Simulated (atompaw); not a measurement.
# Plane-wave convergence, PAW (atompaw) potential for cerium (Ce)

```json
{
  "Element": "cerium (Ce)",
  "Generator": "atompaw 4.2.0.5",
  "Type": "PAW",
  "Functional": "PBE",
  "Relativity": "non-relativistic",
  "Frozen core": "[Kr] 4d10 4f1",
  "Valence charge": "11",
  "Reference configuration": "5s2 5p6 5d1 6s1.5 6p0 (charge +0.5)",
  "Partial waves": "5s (bound); 6s (bound); 5p (bound); 6p (bound, empty); 5d (bound); 5d channel at 3.1 Ry",
  "Local potential": "troulliermartins scheme with l = 3 at 1 Ry, radius 2.75 bohr",
  "Core correction": "smooth core density matched at 1.75 bohr",
  "Augmentation charge": "besselshape compensation charge, radius 2.50 bohr; PAW radius 2.80 bohr; waves and projectors: bloechl"
}
```

The pseudo-atom Hamiltonian at the reference potential is diagonalised in spherical Bessel functions j_l(qr) that vanish at 20 bohr, with q² up to the cutoff. All-electron valence levels (Ry): 5s -2.9339, 6s -0.4214, 5p -1.8958, 6p -0.2487, 5d -0.4637.

How do the lowest levels (Ry) of each channel move with the cutoff, and are there ghosts?

```
cutoff (Ry)     s #1     s #2     p #1     p #2     d #1     d #2    f #1  Σ f·Δε (mRy)
          8  -2.4876  -0.4171  -0.5626  -0.1330  -0.1568  -0.0103  0.0047        9205.0
         12  -2.8817  -0.4197  -1.4503  -0.2330  -0.2173  -0.0286  0.0047        3026.5
         18  -2.9146  -0.4207  -1.8554  -0.2470  -0.3981  -0.0562  0.0046         347.7
         25  -2.9216  -0.4208  -1.8938  -0.2485  -0.4550  -0.0612  0.0046          46.1
         35  -2.9319  -0.4213  -1.8945  -0.2486  -0.4636  -0.0619  0.0046          12.2
         45  -2.9337  -0.4214  -1.8954  -0.2487  -0.4636  -0.0619  0.0046           3.3
         55  -2.9339  -0.4214  -1.8957  -0.2487  -0.4636  -0.0619  0.0046           0.8
         70  -2.9339  -0.4214  -1.8958  -0.2487  -0.4637  -0.0619  0.0046           0.0
        400  -2.9339  -0.4214  -1.8958  -0.2487  -0.4637  -0.0619  0.0046           0.0
```

Result: no extra level below or beside the all-electron valence levels (s, p, d, f tested); 10 mRy is reached at 40 Ry and 1 mRy at 55 Ry.

Time and hardware: the atompaw run behind this needed 0.71 s on one thread (processor not recorded).
